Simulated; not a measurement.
Q: Rg, 111 electrons, occupied as [Rn] 5f14 6d10 7s1 (a chosen configuration; the ground configuration is not known). Calculated with a radial shooting solver on a logarithmic mesh with Libxc functionals: scalar-relativistic Kohn-Sham, PBE, spin-polarised, spherical densities, finite nucleus; open shells are filled with parallel spins first (spin-orbit coupling, left out, can overturn this in heavy ions); Fermi nuclear charge, rms radius 6.05 fm (estimated from 0.836 A^(1/3) + 0.57 fm); hard spherical wall at 3.5 bohr. Some entries of the table are withheld. Estimate them.

orbital,occ.,eigenvalue (hartree),<1/r> (bohr^-1)
1s up,1,-6889.358,182.7
1s down,1,-6889.357,182.7
2s up,1,-1395.585,43.15
2s down,1,-1395.585,43.15
2p up,3,-1055.479,30.99
2p down,3,-1055.478,30.99
3s up,1,-372.5167,15.41
3s down,1,-372.5162,15.41
3p up,3,-281.6550,12.12
3p down,3,-281.6545,12.12
3d up,5,-225.3466,10.92
3d down,5,-225.3462,10.92
4s up,1,-105.2886,6.739
4s down,1,-105.2880,6.739
4p up,3,-75.87817,5.502
4p down,3,-75.87742,5.502
4d up,5,-54.44803,4.924
4d down,5,-54.44722,4.924
4f up,7,-34.39781,4.566
4f down,7,-34.39704,4.566
5s up,1,-26.52737,3.186
5s down,1,-26.52641,3.186
5p up,3,-16.77904,2.612
5p down,3,-16.77791,2.612
5d up,5,-9.02336,2.227
5d down,5,-9.02174,2.227
6s up,1,-4.24142,1.432
6s down,1,-4.23934,1.432
5f up,7,-1.92761,1.775
5f down,7,-1.92558,1.776
6p up,3,-1.70810,1.083
6p down,3,-1.70311,1.086
7s up,1,0.09382,0.6121
6d up,5,0.09717,0.7452
6d down,5,0.11585,0.7506
7s down,0,0.12462,0.6136
7p up,0,0.77188,(1)
7p down,0,0.80233,(2)
6f up,0,1.31260,0.5407
6f down,0,1.34347,0.5419
7d up,0,1.76508,0.6574
7d down,0,1.78527,0.6535

A: 
(1) 7p up <1/r> (bohr^-1): 0.5850
(2) 7p down <1/r> (bohr^-1): 0.5832

Time and hardware: the run behind this needed 0.36 s on one thread (processor not recorded).
